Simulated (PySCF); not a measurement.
B(H)(Me)2(HNMe2) (C4H14BN), SMILES CBC.CNC (of its parts, which are bonded in the computed structure), neutral, multiplicity 1. Atoms are numbered in the order given.

```xyz
20

B      0.8591     0.4372     0.1229
H      1.9192    -0.1528    -0.1188
C      0.8438     1.0314     1.6281
H      1.6869     1.7331     1.7409
H      0.9821     0.2679     2.4176
H     -0.0652     1.6075     1.8823
C      0.4759     1.5113    -1.0214
H      1.2564     2.2904    -1.0345
H     -0.4762     2.0428    -0.8382
H      0.4392     1.1091    -2.0495
C     -0.1054    -1.6517    -1.1215
N     -0.2283    -0.8359     0.0897
C     -1.6178    -0.4420     0.3432
H     -0.7552    -2.5398    -1.0730
H     -0.3904    -1.0436    -1.9893
H      0.9422    -1.9528    -1.2407
H      0.0867    -1.4001     0.8808
H     -2.2767    -1.3221     0.4068
H     -1.9577     0.2046    -0.4756
H     -1.6683     0.1275     1.2785
```
Charge 0, spin multiplicity 1.

Geometry: PBE0-D3(BJ)/def2-SVP.

Computed with M06-2X/def2-TZVP run with PySCF.

ESP charges are fitted to the potential on shells at 1.4 to 2.0 van der Waals radii. Atomic charges (e):

| atom | meta-Löwdin | ESP fit |
|---|---|---|
| B1 | -0.07 | 0.70 |
| H2 | -0.06 | -0.31 |
| C3 | -0.45 | -0.81 |
| H4 | 0.11 | 0.17 |
| H5 | 0.08 | 0.10 |
| H6 | 0.08 | 0.14 |
| C7 | -0.44 | -0.71 |
| H8 | 0.11 | 0.14 |
| H9 | 0.08 | 0.11 |
| H10 | 0.08 | 0.10 |
| C11 | -0.22 | -0.61 |
| N12 | -0.07 | 0.18 |
| C13 | -0.23 | -0.45 |
| H14 | 0.11 | 0.18 |
| H15 | 0.13 | 0.21 |
| H16 | 0.14 | 0.19 |
| H17 | 0.25 | 0.21 |
| H18 | 0.11 | 0.14 |
| H19 | 0.13 | 0.17 |
| H20 | 0.14 | 0.15 |

Task: Give the Mayer and Wiberg (Löwdin basis) orders of the bonds. (An estimate is asked for; the answer gives what the named calculation found.)

Result: 
| bond | Mayer | Wiberg |
|---|---|---|
| B1–H2 | 1.04 | 0.82 |
| B1–C3 | 0.94 | 1.25 |
| C3–H4 | 0.97 | 0.87 |
| C3–H5 | 0.96 | 0.88 |
| C3–H6 | 0.96 | 0.88 |
| B1–C7 | 0.92 | 1.25 |
| C7–H8 | 0.97 | 0.86 |
| C7–H9 | 0.96 | 0.88 |
| C7–H10 | 0.97 | 0.88 |
| B1–N12 | 0.62 | 0.89 |
| C11–N12 | 0.92 | 1.23 |
| N12–C13 | 0.91 | 1.23 |
| C11–H14 | 0.97 | 0.92 |
| C11–H15 | 0.96 | 0.90 |
| C11–H16 | 0.96 | 0.90 |
| N12–H17 | 0.90 | 0.79 |
| C13–H18 | 0.97 | 0.92 |
| C13–H19 | 0.96 | 0.90 |
| C13–H20 | 0.96 | 0.90 |
